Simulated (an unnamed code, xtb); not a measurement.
Breaking a bond: AsH, singlet (an excited spin state: the ground state is a triplet).

Methods: RMP2 = MP2 on RHF/cc-pVTZ, cores with 3d frozen run with the unnamed code; RCCSD(T) = CCSD(T) on RHF/cc-pVTZ, cores with 3d frozen run with the unnamed code; GFN1-xTB (xtb).

Energies are in mEh, each relative to the lowest point of its own curve between 1.25 and 1.80 Å, where full CI is lowest.

| R / Å | RMP2 | RCCSD(T) | GFN1-xTB |
|---|---|---|---|
| 1.09 | 133.4 | 135.1 | 146.1 |
| 1.17 | 76.1 | 77.7 | 74.3 |
| 1.25 | 39.3 | 40.7 | 34.8 |
| 1.31 | 21.5 | 22.6 | 17.9 |
| 1.36 | 11.5 | 12.4 | 9.2 |
| 1.44 | 2.6 | 3.0 | 1.9 |
| 1.46 | 1.4 | 1.7 | 1.0 |
| 1.51 | 0.0 | 0.0 | 0.0 |
| 1.56 | 0.4 | 0.0 | 0.4 |
| 1.61 | 2.3 | 1.5 | 1.8 |
| 1.71 | 9.2 | 7.4 | 7.3 |
| 1.80 | 17.8 | 15.1 | 14.5 |
| 1.89 | 27.8 | 23.9 | 23.3 |
| 2.01 | 42.2 | 36.4 | 36.7 |
| 2.18 | 63.0 | 54.0 | 56.0 |
| 2.40 | 88.4 | 74.1 | 79.9 |
| 2.64 | 112.7 | — | 103.5 |
| 2.98 | 139.6 | — | 131.3 |
| 3.31 | 157.5 | — | 151.0 |
| 3.76 | 170.4 | — | 167.8 |
| 4.36 | 171.1 | — | 177.4 |

Of the two columns that reach 4.36 Å, GFN1-xTB lies higher above its minimum there (177.4 mEh) than RMP2 (171.1 mEh). The RMP2 value is no dissociation limit: the curve is turning over and has fallen again by 5.09 Å.

A dash means that the run gave no value there, or that the column was ended at a point which the program doubted or which failed a test of continuity chosen for this set; such a test can also cut sound points.

The scan ran from 1.09 to 5.09 Å; beyond the distances shown full CI changes its symmetry label. The restricted form behind RMP2 keeps the bonding electrons paired and can't separate into open-shell fragments. The T1 diagnostic of CCSD on the restricted reference of RMP2, RCCSD(T) exceeds 0.045 at 2.98 to 4.36 Å.
